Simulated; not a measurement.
The same group exchange along the group B, Al, Ga, In.

Computed with an electronic-structure code on PBE0-D4/def2-TZVP structures; ΔE is electronic, products minus reactants. CCSD(T)/CBS adds triple-zeta CCSD(T) − MP2 to the extrapolated MP2 energy (def2 sets, frozen cores). This one scheme is used for every species. Functionals use def2-TZVPP. Elements past krypton have def2 core potentials. For Ga, In, Se outer-core shells are correlated without core-valence functions, which leaves a few kJ/mol of doubt a bond. Scalar relativity is left out up to krypton. Each species was taken in one conformer, which may not be the lowest.

```
                                                            reaction  MP2/CBS(def2) (kcal/mol)  ωB97X-V (kcal/mol)  B2PLYP (kcal/mol)  PBE-D4 (kcal/mol)  CCSD(T)/CBS(def2) (kcal/mol)
               `ClB(Cl)[SeH]` + `C1=NCC1` → `[SeH]C1CC=N1` + `ClBCl`                      24.1                23.3               23.4               24.6                          23.6
`[Cl][Al]([Cl])[SeH]` + `C1=NCC1` → `[SeH]C1CC=N1` + `[Cl][AlH][Cl]`                      37.5                36.7               37.2               36.6                          37.5
`[Cl][Ga]([Cl])[SeH]` + `C1=NCC1` → `[SeH]C1CC=N1` + `[Cl][GaH][Cl]`                      33.3                32.7               33.7               32.6                          33.3
`[Cl][In]([Cl])[SeH]` + `C1=NCC1` → `[SeH]C1CC=N1` + `[Cl][InH][Cl]`                      35.2                33.3               34.9               33.2                          34.8
```

Largest T1 diagnostic: 0.013, for `[Cl][InH][Cl]`.

Wall times of runs on species here (4 to 10 atoms): PBE-D4/def2-TZVPP single point (10 runs), 0.8 to 3.2 s each; wB97X-V/def2-TZVPP single point (10 runs), 2.5 to 12 s each; PBE0-D4/def2-TZVP relaxation (10 runs), 3.3 to 30 s each; PBE0-D4/def2-TZVP vibrational analysis (10 runs), 11 s to 2.7 min each. They ran on 2 to 4 threads of various AMD EPYC and Arm Neoverse processors (where recorded). Some hosts were shared with other jobs. The program was a development build.
